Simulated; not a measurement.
Reactions of FGeH7N2OSi, SMILES `[NH2][GeH2][O][SiH](N)F`.

Isolated molecules relaxed with PBE0-D4/def2-TZVP; ΔE leaves out vibrations. CBS: MP2 limit from def2 TZ/QZ plus the TZ coupled-cluster correction, frozen cores. This one scheme is used for every species. For Ge outer-core shells are correlated without core-valence functions, which leaves a few kJ/mol of doubt a bond. Scalar relativity is left out up to krypton. One conformer a species, not always the lowest.

```
                                                                                              reaction  MP2/CBS(def2) (kJ/mol)  CCSD(T)/CBS(def2) (kJ/mol)
                `[NH2][GeH2][O][SiH](N)F` + `N[SiH](N)F` → `N[Si@H](F)N[Si@H](N)F` + `[NH2][GeH2][OH]`                      64                          65
                 `[NH2][GeH2][O][SiH](N)F` + `N[SiH](O)Cl` → `[NH2][GeH2][O][SiH](N)Cl` + `N[SiH](O)F`                      -2                          -2
                                     `[NH2][GeH2][O][SiH](N)F` + H–F → `[NH2][GeH2][F]` + `N[SiH](O)F`                     -12                         -13
                                 `[NH2][GeH2][O][SiH](N)F` + `FCS` → `[NH2][GeH2][S]CF` + `N[SiH](O)F`                      -1                           3
                      `[NH2][GeH2][O][SiH](N)F` + `N[SiH2]N` → `N[SiH2][NH][GeH2][NH2]` + `N[SiH](O)F`                      34                          35
                                    `[NH2][GeH2][O][SiH](N)F` + NH₃ → `N[SiH](N)F` + `[NH2][GeH2][OH]`                      73                          73
                                    `[NH2][GeH2][O][SiH](N)F` + H–F → `N[SiH](F)F` + `[NH2][GeH2][OH]`                      -8                          -9
                                `[NH2][GeH2][O][SiH](N)F` + `CBO` → `CBO[SiH](N)F` + `[NH2][GeH2][OH]`                      36                          36
     `[NH2][GeH2][O][SiH](N)F` + `C[SiH2][SiH](F)Cl` → `[NH2][GeH2][O][SiH](N)Cl` + `C[SiH2][SiH](F)F`                       7                           8
`[NH2][GeH2][O][SiH](N)F` + `N[Si@H](O)[Si@H](N)O` → `[NH2][GeH2][SiH](N)O` + `N[Si@H](F)O[Si@@H](N)O`                    -105                        -103
```

Largest T1 diagnostic: 0.012, for `CBO`.

Wall times of runs on species here (2 to 14 atoms): PBE0-D4/def2-TZVP relaxation (22 runs), 0.76 to 78 s each on 2 to 4 threads, plus one NVIDIA H100 GPU for 9 of the runs; PBE0-D4/def2-TZVP vibrational analysis (12 runs), 1.2 s to 2.2 min each on 2 to 4 threads. They ran on various AMD EPYC and Arm Neoverse processors (where recorded). Some hosts and some GPUs were shared, and the program was a development build.
